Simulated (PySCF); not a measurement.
Isomers of C5H9NO3Si.

All values: PBE0/pcSseg-1 (PySCF) at GFN2-xTB geometries, gas phase, one conformer each.

(1) Rank by the lowest Hirshfeld charge on any atom, highest value first.
A. `[CH3:1][O:2][Si@H:3]([OH:4])[n:5]1[cH:6][cH:7][c:8]([OH:9])[cH:10]1` with C1–O2–Si3–O4 -162°, O2–Si3–O4–H -36°, O2–Si3–N5–C6 -27°, C7–C8–O9–H 180°
B. `[OH:1][CH2:2][CH2:3][c:4]1[n:5][o:6][cH:7][c:8]1[O:9][SiH3:10]` with H–O1–C2–C3 -52°, O1–C2–C3–C4 68°, C2–C3–C4–N5 -46°, C7–C8–O9–Si10 5°
C. `[CH3:1][O:2][Si@@:3]([NH2:4])([OH:5])[c:6]1[cH:7][cH:8][cH:9][o:10]1` with C1–O2–Si3–N4 -175°, O2–Si3–N4–H 65° and -68°, O2–Si3–O5–H -174°, O2–Si3–C6–C7 138°
D. `[CH2:1]=[N:2][C:3](=[CH2:4])[O:5][SiH2:6][O:7][C:8]([CH3:9])=[O:10]` with C1–N2–C3–C4 -43°, N2–C3–O5–Si6 6°, C3–O5–Si6–O7 180°, O5–Si6–O7–C8 -177°, Si6–O7–C8–C9 180°
E. `[CH3:1][CH2:2][O:3][c:4]1[n:5][o:6][cH:7][c:8]1[O:9][SiH3:10]` with C1–C2–O3–C4 73°, C2–O3–C4–N5 3°, C7–C8–O9–Si10 -178°

(2) Rank by HOMO–LUMO gap, highest first.
A. `[CH3:1][CH2:2][O:3][c:4]1[n:5][o:6][cH:7][c:8]1[O:9][SiH3:10]` with C1–C2–O3–C4 73°, C2–O3–C4–N5 3°, C7–C8–O9–Si10 -178°
B. `[CH2:1]=[C:2]([O:3][CH3:4])[SiH2:5]/[N:6]=[CH:7]\[C:8](=[O:9])[OH:10]` with C1–C2–O3–C4 1°, C1–C2–Si5–N6 -134°, C2–Si5–N6–C7 -89°, N6–C7–C8–O9 2°, C7–C8–O10–H 180°
C. `[CH2:1]=[N:2][C:3](=[CH2:4])[O:5][SiH2:6][O:7][C:8]([CH3:9])=[O:10]` with C1–N2–C3–C4 -43°, N2–C3–O5–Si6 6°, C3–O5–Si6–O7 180°, O5–Si6–O7–C8 -177°, Si6–O7–C8–C9 180°
D. `[CH3:1][O:2][CH2:3][c:4]1[n:5][o:6][cH:7][c:8]1[O:9][SiH3:10]` with C1–O2–C3–C4 74°, O2–C3–C4–N5 -69°, C7–C8–O9–Si10 3°

(3) Rank by LUMO energy, lowest first.
A. `[CH3:1][O:2][CH2:3][c:4]1[n:5][o:6][cH:7][c:8]1[O:9][SiH3:10]` with C1–O2–C3–C4 74°, O2–C3–C4–N5 -69°, C7–C8–O9–Si10 3°
B. `[CH3:1][O:2][Si@@:3]([NH2:4])([OH:5])[c:6]1[cH:7][cH:8][cH:9][o:10]1` with C1–O2–Si3–N4 -175°, O2–Si3–N4–H 65° and -68°, O2–Si3–O5–H -174°, O2–Si3–C6–C7 138°
C. `[CH3:1][O:2][Si@H:3]([OH:4])[n:5]1[cH:6][cH:7][c:8]([OH:9])[cH:10]1` with C1–O2–Si3–O4 -162°, O2–Si3–O4–H -36°, O2–Si3–N5–C6 -27°, C7–C8–O9–H 180°
D. `[CH2:1]=[N:2][C:3](=[CH2:4])[O:5][SiH2:6][O:7][C:8]([CH3:9])=[O:10]` with C1–N2–C3–C4 -43°, N2–C3–O5–Si6 6°, C3–O5–Si6–O7 180°, O5–Si6–O7–C8 -177°, Si6–O7–C8–C9 180°
E. `[CH2:1]=[C:2]([O:3][CH3:4])[SiH2:5]/[N:6]=[CH:7]\[C:8](=[O:9])[OH:10]` with C1–C2–O3–C4 1°, C1–C2–Si5–N6 -134°, C2–Si5–N6–C7 -89°, N6–C7–C8–O9 2°, C7–C8–O10–H 180°

## Answers

(1) E (-0.195 e), B (-0.240 e), D (-0.261 e), A (-0.304 e), C (-0.325 e).

(2) A (6.77 eV), D (6.63 eV), C (5.21 eV), B (4.59 eV).

(3) E (-2.17 eV), D (-1.62 eV), A (-0.53 eV), B (0.00 eV), C (0.81 eV).

All values together:

```json
{"SMILES": "C=C(OC)[SiH2]/N=C\\C(=O)O", "μ (D)": "2.53", "HOMO (eV)": "-6.76", "LUMO (eV)": "-2.17", "lowest IAO charge (e)": "-0.474 (N)", "highest IAO charge (e)": "+0.884 (Si)", "lowest Hirshfeld charge (e)": "-0.235 (O)", "highest Hirshfeld charge (e)": "+0.351 (Si)"}
{"SMILES": "CO[Si@@](N)(O)c1ccco1", "μ (D)": "1.06", "HOMO (eV)": "-6.62", "LUMO (eV)": "0.00", "lowest IAO charge (e)": "-0.862 (N)", "highest IAO charge (e)": "+1.507 (Si)", "lowest Hirshfeld charge (e)": "-0.325 (N)", "highest Hirshfeld charge (e)": "+0.486 (Si)"}
{"SMILES": "OCCc1nocc1O[SiH3]", "μ (D)": "5.26", "HOMO (eV)": "-7.32", "LUMO (eV)": "-0.63", "lowest IAO charge (e)": "-0.576 (O)", "highest IAO charge (e)": "+0.875 (Si)", "lowest Hirshfeld charge (e)": "-0.240 (O)", "highest Hirshfeld charge (e)": "+0.403 (Si)"}
{"SMILES": "C=NC(=C)O[SiH2]OC(C)=O", "μ (D)": "2.78", "HOMO (eV)": "-6.83", "LUMO (eV)": "-1.62", "lowest IAO charge (e)": "-0.587 (O)", "highest IAO charge (e)": "+1.199 (Si)", "lowest Hirshfeld charge (e)": "-0.261 (O)", "highest Hirshfeld charge (e)": "+0.428 (Si)"}
{"SMILES": "CCOc1nocc1O[SiH3]", "μ (D)": "2.09", "HOMO (eV)": "-6.87", "LUMO (eV)": "-0.11", "lowest IAO charge (e)": "-0.570 (O)", "highest IAO charge (e)": "+0.873 (Si)", "lowest Hirshfeld charge (e)": "-0.195 (O)", "highest Hirshfeld charge (e)": "+0.376 (Si)"}
{"SMILES": "COCc1nocc1O[SiH3]", "μ (D)": "2.92", "HOMO (eV)": "-7.16", "LUMO (eV)": "-0.53", "lowest IAO charge (e)": "-0.574 (O)", "highest IAO charge (e)": "+0.875 (Si)", "lowest Hirshfeld charge (e)": "-0.187 (O)", "highest Hirshfeld charge (e)": "+0.403 (Si)"}
{"SMILES": "CO[Si@H](O)n1ccc(O)c1", "μ (D)": "2.48", "HOMO (eV)": "-5.79", "LUMO (eV)": "0.81", "lowest IAO charge (e)": "-0.792 (O)", "highest IAO charge (e)": "+1.432 (Si)", "lowest Hirshfeld charge (e)": "-0.304 (O)", "highest Hirshfeld charge (e)": "+0.503 (Si)"}
```

Conformers: `[CH2:1]=[C:2]([O:3][CH3:4])[SiH2:5]/[N:6]=[CH:7]\[C:8](=[O:9])[OH:10]` with C1–C2–O3–C4 1°, C1–C2–Si5–N6 -134°, C2–Si5–N6–C7 -89°, N6–C7–C8–O9 2°, C7–C8–O10–H 180°; `[CH3:1][O:2][Si@@:3]([NH2:4])([OH:5])[c:6]1[cH:7][cH:8][cH:9][o:10]1` with C1–O2–Si3–N4 -175°, O2–Si3–N4–H 65° and -68°, O2–Si3–O5–H -174°, O2–Si3–C6–C7 138°; `[OH:1][CH2:2][CH2:3][c:4]1[n:5][o:6][cH:7][c:8]1[O:9][SiH3:10]` with H–O1–C2–C3 -52°, O1–C2–C3–C4 68°, C2–C3–C4–N5 -46°, C7–C8–O9–Si10 5°; `[CH2:1]=[N:2][C:3](=[CH2:4])[O:5][SiH2:6][O:7][C:8]([CH3:9])=[O:10]` with C1–N2–C3–C4 -43°, N2–C3–O5–Si6 6°, C3–O5–Si6–O7 180°, O5–Si6–O7–C8 -177°, Si6–O7–C8–C9 180°; `[CH3:1][CH2:2][O:3][c:4]1[n:5][o:6][cH:7][c:8]1[O:9][SiH3:10]` with C1–C2–O3–C4 73°, C2–O3–C4–N5 3°, C7–C8–O9–Si10 -178°; `[CH3:1][O:2][CH2:3][c:4]1[n:5][o:6][cH:7][c:8]1[O:9][SiH3:10]` with C1–O2–C3–C4 74°, O2–C3–C4–N5 -69°, C7–C8–O9–Si10 3°; `[CH3:1][O:2][Si@H:3]([OH:4])[n:5]1[cH:6][cH:7][c:8]([OH:9])[cH:10]1` with C1–O2–Si3–O4 -162°, O2–Si3–O4–H -36°, O2–Si3–N5–C6 -27°, C7–C8–O9–H 180°.

Run times: 7 timed runs behind this (PBE0/pcSseg-1 NMR shielding; inputs of 19 atoms) took 53 s to 1.7 min of wall time each (median 85 s), on one thread of Arm Neoverse N1 or Arm Neoverse V2. The hosts were shared, so the times are rough.
